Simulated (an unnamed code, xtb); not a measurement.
**C2H4ILi: which of two structures lies lower**

We compare I, a singlet given by its coordinates, with II, a singlet given by its coordinates. Both are isolated molecules in the gas phase, relaxed with PBE-D3(BJ)/def2-SVP.

I (Å):

```yaml
atoms:
  - { symbol: C, position_ang: [1.5566, 0.5826, -0.8006] }
  - { symbol: C, position_ang: [1.2535, 1.6404, 0.2369] }
  - { symbol: I, position_ang: [3.3098, 2.6312, 0.9143] }
  - { symbol: Li, position_ang: [1.3317, 1.5625, 2.2018] }
  - { symbol: H, position_ang: [2.0624, 0.9234, -1.7329] }
  - { symbol: H, position_ang: [0.5614, 0.1833, -1.1121] }
  - { symbol: H, position_ang: [2.1291, -0.2794, -0.3970] }
  - { symbol: H, position_ang: [0.8403, 2.5379, -0.2811] }
```

Close contacts (Å): C1–C2 1.51, C2–I3 2.38, C2–Li4 1.97, I3–Li4 2.59, C1–H5 1.11, C1–H6 1.12, C1–H7 1.11, C2–H8 1.12.

II (Å):

```yaml
atoms:
  - { symbol: C, position_ang: [1.0308, -0.2053, -1.3033] }
  - { symbol: C, position_ang: [0.3109, -0.1359, -0.0488] }
  - { symbol: I, position_ang: [-1.2560, 1.7210, 0.2199] }
  - { symbol: Li, position_ang: [2.1344, -1.8642, -0.9863] }
  - { symbol: H, position_ang: [1.7162, 0.6481, -1.4864] }
  - { symbol: H, position_ang: [0.3878, -0.3707, -2.1925] }
  - { symbol: H, position_ang: [-0.4442, -0.9179, 0.1486] }
  - { symbol: H, position_ang: [0.8922, 0.1069, 0.8589] }
```

Close contacts (Å): C1–C2 1.45, C1–Li4 2.02, C2–I3 2.44, C1–H5 1.11, C1–H6 1.11, C2–H7 1.10, C2–H8 1.10.

Energies in hartree; the thermal terms are from PBE-D3(BJ)/def2-SVP harmonic frequencies (ideal gas, rigid rotor, one conformer each, 298.15 K, 1 atm) and include the zero-point energy:

|  | I | II |
| --- | --- | --- |
| E, CCSD(T)/def2-TZVP | −383.089855 | −383.076475 |
| zero-point energy | 0.052175 | 0.051733 |
| H(298 K) − E | 0.058746 | 0.058728 |
| G(298 K) − E | 0.022171 | 0.020312 |

Q: Work out ΔE, ΔE₀, ΔH and ΔG for I → II in kcal/mol (1 Eh = 627.51 kcal/mol) and the equilibrium ratio [II]/[I].

A: 1. ΔE = −383.076475 − (−383.089855) = +0.013380 Eh = +8.40 kcal/mol.
2. ΔE₀ = ΔE + ΔZPE = +0.013380 + (−0.000442) Eh = +8.12 kcal/mol.
3. ΔH = ΔE + (−0.000018) Eh = +8.38 kcal/mol.
4. ΔG = ΔE + (−0.001859) Eh = +7.23 kcal/mol, so ΔS = (ΔH − ΔG)/T = +16.2 J/(mol K).
5. kT = 0.9442 mEh, so K = [II]/[I] = exp(−ΔG/kT) = exp(−12.20) ≈ 5.0 × 10^−6.

Structure I is favoured at this temperature. An error of 1 kcal/mol in ΔG would change K by a factor of 5.4. Mirror images and further conformers aren't counted.

Other levels gave ΔE = +5.5 (GFN2-xTB); +32.4 (HF/STO-3G, GFN2-xTB geometries); +6.1 (r2SCAN-D4/def2-SVP, GFN2-xTB geometries); +5.5 (PBE-D3(BJ)/def2-SVP); +12.6 (HF/def2-TZVP); +6.5 (MP2/def2-TZVP) kcal/mol. The correlated steps freeze 6 core orbitals; the filled d shell of I is correlated; the last core shell of Li is correlated, in a basis made for valence electrons. Atoms past krypton carry core potentials in the def2 sets, without spin–orbit terms. Programs: unnamed code, xtb 6.7.1.

Wall times with 8 atoms in the input: unnamed code (9 runs), 0.26 to 37 s each. They ran on 2 threads of Arm Neoverse V2. The hosts were shared with other jobs. The unnamed code was a development build.
